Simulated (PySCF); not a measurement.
One molecule, one basis, several functionals.

C2H8BPSi.
SMILES with atom numbers: `[CH2:1]=[CH:2][BH:3][PH:4][SiH3:5]` (hydrogens: H6, H7 on C1; H8 on C2; H9 on B3; H10 on P4; H11, H12, H13 on Si5)

Torsions of this conformer, `[CH2:1]=[CH:2][BH:3][PH:4][SiH3:5]`: C1–C2–B3–P4 -17°, C2–B3–P4–Si5 -137°.

PySCF, pcSseg-1 basis, density fitting, gas phase, PBE0-D3(BJ)/def2-SVP geometry. One functional is left out:

```tsv
functional	exact exchange (%)	HOMO energy (eV)	LUMO energy (eV)	dipole moment (D)
B97-D	0	-6.05	-2.84	1.327
BLYP	0	-5.92	-2.81	1.265
BP86	0	-6.21	-3.09	1.337
LDA	0	-6.23	-3.23	1.326
OPBE	0	-6.11	-2.91	1.388
PBE	0	-6.12	-3.01	1.328
B3LYP	20	-6.90	-2.29	1.335
B97-2	21	-6.90	-2.14	1.403
mPW1PW91	25	-7.15	-2.14	1.404
BHandHLYP	50	-7.99	-1.09	1.417
```

Task: Predict the row of PBE0 (25 % exact exchange) by straight lines through the other rows, and check it.

Result: 
| property | line | computed | computed − line | mPW1PW91 (25 %), for comparison |
| --- | --- | --- | --- | --- |
| HOMO energy (eV) | -7.07 | -7.13 | -0.06 | -7.15 |
| LUMO energy (eV) | -2.06 | -2.14 | -0.08 | -2.14 |
| dipole moment (D) | 1.379 | 1.411 | +0.032 | 1.404 |

Task: Which of these properties follows the share of exact exchange most closely, and which least?

Result: Most closely the HOMO energy, least the dipole moment; the correlations over the tabulated rows are HOMO energy -0.991, LUMO energy 0.981, dipole moment 0.700. The HOMO energy moves by -0.383 eV for every 10 %. Functionals with the same share still differ in their other parts: at 0 % BLYP and LDA differ by 0.31 eV in it.

Time and hardware: 11 timed runs behind this (inputs of 13 atoms) took 9.3 to 14 s of wall time each (median 11 s), on one thread of Arm Neoverse V2. Among them: PBE0/pcSseg-1 NMR shielding, 9.3 s; BHandHLYP/pcSseg-1 NMR shielding, 9.4 s; B3LYP/pcSseg-1 NMR shielding, 9.7 s; B97-D/pcSseg-1 NMR shielding, 13 s; BLYP/pcSseg-1 NMR shielding, 14 s; PBE/pcSseg-1 NMR shielding, 14 s. This isn't a like-for-like benchmark. The hosts were shared, so the times are rough.
